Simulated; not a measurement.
Results of a calculation; reference values are marked as such.
Kr4+, 32 electrons, occupied as [Ar] 3d10 4s2 4p2.

Level of theory: Dirac Kohn-Sham, revPBE, spin-unpolarised, spherical densities, point nucleus; open shells are shared between the two j in proportion to 2j + 1 (a radial shooting solver on a logarithmic mesh with Libxc functionals).

Energy parts (eV):
part                       energy
total                  -75811.439
kinetic                 77859.601
electron-nucleus      -181381.836
Hartree                 30297.640
exchange-correlation    -2586.845

Orbitals (lengths in bohr, moments of r in powers of bohr; <r^-3> diverges for s and p1/2; r(90%) holds 90 % of the orbital's charge):
orbital	occ.	eigenvalue (eV)	<1/r>	<r^-3>	r(90%)	<r^4>
1s1/2	2	-14212.61	36.77	-	0.0742	0.00001385
2s1/2	2	-1921.047	8.230	-	0.284	0.002719
2p1/2	2	-1741.405	8.197	-	0.257	0.001861
2p3/2	4	-1687.562	7.912	1428	0.263	0.002022
3s1/2	2	-320.5569	2.717	-	0.787	0.1640
3p1/2	2	-257.0868	2.602	-	0.811	0.1847
3p3/2	4	-249.1497	2.534	212.6	0.827	0.1991
3d3/2	4	-138.5772	2.292	27.81	0.898	0.2871
3d5/2	6	-137.2637	2.274	26.85	0.904	0.2947
4s1/2	2	-72.8138	0.9364	-	2.07	7.918
4p1/2	0.666667	-57.0257	0.8353	-	2.32	12.34
4p3/2	1.33333	-56.0422	0.8207	26.56	2.35	13.06

The highest occupied level is 4p3/2 at -56.042 eV. The density falls to 0.001 e/bohr^3 at r = 3.06 bohr. Summed over all electrons, <r^2> = 17.12 bohr^2, which gives a Langevin (diamagnetic) susceptibility term of -13.6 x 10^-6 cm^3/mol.

Run time: the calculation behind this took 0.14 s of wall time on one thread (processor not recorded).
